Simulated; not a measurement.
Computed with an electronic-structure code on PBE0-D4/def2-TZVP structures; ΔE is electronic, products minus reactants. CBS: MP2 limit from def2 TZ/QZ plus the TZ coupled-cluster correction, frozen cores. This one scheme is used for every species. DFT in def2-TZVPP. HSE06 is defined as in plane-wave codes. One conformer a species, not always the lowest.

Consider the substitution at a C–B bond: `C#CBF` + `OCS` → `C#CSCO` + `BF`.

`C#CBF`:

```xyz
6

C    -0.662    0.539   -1.354
C    -0.179    0.127   -0.329
B     0.496   -0.368    0.939
F    -0.228   -0.947    1.879
H    -1.098    0.901   -2.258
H     1.671   -0.253    1.122
```

`OCS`:

```xyz
7

O     0.977    0.347   -0.686
C    -0.035   -0.365   -0.021
S    -1.554    0.587    0.021
H     1.784   -0.176   -0.653
H    -0.305   -1.288   -0.549
H     0.256   -0.624    1.002
H    -1.122    1.520    0.885
```

`C#CSCO`:

```xyz
9

C     2.129    0.718   -1.025
C     0.941    0.519   -1.044
S    -0.709    0.248   -1.145
C    -1.124   -0.035    0.613
O    -0.585   -1.185    1.166
H     3.178    0.894   -1.001
H    -0.756    0.810    1.193
H    -2.221   -0.026    0.608
H    -0.853   -1.942    0.636
```

`BF`:

```xyz
4

B     0.036    0.034    0.006
F    -0.916   -0.862   -0.152
H     0.985   -0.271    0.670
H    -0.105    1.099   -0.523
```

Task: Is it downhill or uphill in electronic energy at CCSD(T)/CBS, and by how much? (Best estimate.)

Result: The calculation gave: Uphill: ΔE = +0.74 eV.

Task: What do these levels give: PBE-D4, BLYP-D4, r2SCANh-D4, HSE06-D4, BHLYP-D4, PBE-QIDH, PBE0, r2SCAN0, LC-ωPBE, HF/def2-QZVPP, MP2/def2-QZVPP, MP2/CBS(def2)? (Best estimate.)

Result: the program gave: PBE-D4 0.62, BLYP-D4 0.64, r2SCANh-D4 0.69, HSE06-D4 0.66, BHLYP-D4 0.73, PBE-QIDH 0.69, PBE0 0.69, r2SCAN0 0.71, LC-ωPBE 0.71, HF/def2-QZVPP 0.83, MP2/def2-QZVPP 0.67, MP2/CBS(def2) 0.67 eV.

Task: What do rigid-rotor, harmonic-oscillator terms from PBE0-D4/def2-TZVP frequencies (298.15 K, 1 bar) make of the CCSD(T)/CBS value? (Best estimate.)

Result: The calculation gave: ΔZPE = 0.00 eV, ΔH = +0.74 eV, ΔS = -13 J/(mol·K), ΔG = +0.78 eV.

Largest T1 diagnostic among the species: 0.015.

Leaving LDA and LC-ωPBE aside and taking each functional with its dispersion term where it has one, the values, not all of them listed here, spread over 0.16 eV, from revPBE-D4 to B97M-V. In def2-TZVPP, CCSD(T) changes the Hartree–Fock value by −0.09 eV (the triples alone add −0.04 eV) and MP2 changes it by −0.16 eV. The D4 term adds −0.05 eV with B3LYP and −0.03 eV with PBE0; it sums over pairs of atoms, weighted by their polarisabilities, and B3LYP, whose exchange is more repulsive, gets the larger term.

B3LYP here is the variant with VWN-RPA as its local correlation; programs differ in this.

Wall times of runs on species here (4 to 9 atoms): HSE06-D4/def2-TZVPP single point (2 runs), 0.35 to 1.4 s each; PBE-D4/def2-TZVPP single point (4 runs), 0.4 to 3.1 s each; BHLYP-D4/def2-TZVPP single point (4 runs), 0.35 to 4 s each; B97M-V/def2-TZVPP single point (4 runs), 1.1 to 11 s each; MP2/def2-QZVPP single point (3 runs), 6.5 to 33 s each; PBE0-D4/def2-TZVP vibrational analysis (4 runs), 2.1 s to 2.8 min each. They ran on 2 threads of Arm Neoverse V2 or Intel Xeon Platinum 8488C (where recorded). Some hosts were shared with other jobs. The program was a development build.
